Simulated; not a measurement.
Results of a calculation; reference values are marked as such.
Q: The mean radii <r> (bohr) of the occupied orbitals of an atom or ion are listed with their occupations. Code: a radial shooting solver on a logarithmic mesh with Libxc functionals. Model: Dirac Kohn-Sham, BLYP, spin-unpolarised, spherical densities, finite nucleus; Fermi nuclear charge, rms radius of each element as measured or else 0.836 A^(1/3) + 0.57 fm.

| orbital | occ. | <r> |
|---|---|---|
| 1s1/2 | 2 | 0.01388 |
| 2s1/2 | 2 | 0.05750 |
| 2p1/2 | 2 | 0.04660 |
| 2p3/2 | 4 | 0.05669 |
| 3s1/2 | 2 | 0.1497 |
| 3p1/2 | 2 | 0.1406 |
| 3p3/2 | 4 | 0.1588 |
| 3d3/2 | 4 | 0.1370 |
| 3d5/2 | 6 | 0.1424 |
| 4s1/2 | 2 | 0.3258 |
| 4p1/2 | 2 | 0.3242 |
| 4p3/2 | 4 | 0.3605 |
| 4d3/2 | 4 | 0.3579 |
| 4d5/2 | 6 | 0.3688 |
| 4f5/2 | 6 | 0.3596 |
| 4f7/2 | 8 | 0.3651 |
| 5s1/2 | 2 | 0.6825 |
| 5p1/2 | 2 | 0.7109 |
| 5p3/2 | 4 | 0.7898 |
| 5d3/2 | 4 | 0.8882 |
| 5d5/2 | 6 | 0.9161 |
| 6s1/2 | 2 | 1.485 |
| 6p1/2 | 2 | 1.642 |
| 6p3/2 | 4 | 1.841 |
| 5f5/2 | 1 | 1.396 |
| 7p1/2 | 1 | 3.688 |

Name the element and its charge.

A: Z = 91, protactinium, charge +3: Pa3+ in [Rn] 5f(5/2: 1, 7/2: 0) 7p(1/2: 1, 3/2: 0). The 1s radius gives Z: for a bare nucleus <r> = (2 gamma + 1)/(2Z) with gamma = sqrt(1 - (Z/c)^2), 0.01371 bohr for Z = 91, and screening makes it slightly larger (0.01388 here). The occupations add up to 88, and the charge is Z minus that.

Timing: the run behind this needed 0.21 s (wall time) on one thread (processor not recorded).
